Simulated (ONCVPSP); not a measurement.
**Plane-wave convergence, ONCV potential for Pu**

plutonium, optimised norm-conserving Vanderbilt (ONCV), made with ONCVPSP 4.0.1 (LDA (Perdew-Wang 92), scalar-relativistic). Core [Xe] 4f14 5d10, reference 5f6 6s2 6p6 7s1 (charge +1). Waves: 6s+7s: rc 2.45 bohr, ncon 4, nbas 7, qcut 4.9 1/bohr, 2 projectors; 6p: rc 1.90 bohr, ncon 4, nbas 8, qcut 3.5 1/bohr, 2 projectors, debl 2.2 Ha; d scattering state at 0.08 Ha: rc 2.65 bohr, ncon 3, nbas 8, qcut 3.5 1/bohr, 2 projectors, debl 3.1 Ha; 5f: rc 1.30 bohr, ncon 4, nbas 9, qcut 9.9 1/bohr, 1 projector. Local part: polynomial inside 1.25 bohr (lpopt 5, dvloc0 -1 Ha). Core correction: Teter function, fcfact 5.5, rcfact 1.15.

In the d channel the program set the typed energies aside and used 0.050, 3.150 Ha.

Q: For each optimised wave give the share of its norm inside rc, the residual kinetic energy above qcut (Ha) and the cutoffs (Ha) for errors of 10, 1, 0.1 and 0.01 mHa per electron.

A:

| wave | norm inside rc | residual KE | 10 mHa | 1 mHa | 0.1 mHa | 0.01 mHa |
| --- | --- | --- | --- | --- | --- | --- |
| 6s | 0.975 | 5.1e-06 | 5.5 | 8.3 | 10.2 | 11.8 |
| 7s | 0.117 | 1.7e-05 | 4.5 | 8.3 | 10.7 | 14.2 |
| 6p | 0.632 | 1.1e-02 | 6.3 | 47.0 | 57.6 | 76.3 |
| p projector 2 | 0.073 | 8.7e-03 | 5.1 | 17.3 | 38.4 | 58.3 |
| d projector 1 | 0.156 | 5.6e-05 | 3.3 | 4.7 | 5.8 | 10.1 |
| d projector 2 | 0.164 | 1.3e-02 | 6.3 | 8.0 | 9.7 | 27.1 |
| 5f | 0.533 | 8.9e-04 | 40.6 | 48.6 | 177.5 | 214.5 |

The occupied waves need 49 Ha and 177 Ha for 1 and 0.1 mHa. Note: ghosts flagged at negative energy: s at -144.4 eV; GHOST(+) flagged for p at 27.8 eV, d at 114.1 eV. A true bound ghost makes a file unfit for plane-wave use.

The ONCVPSP run behind this took 6.1 s (wall time) on one thread (processor not recorded).
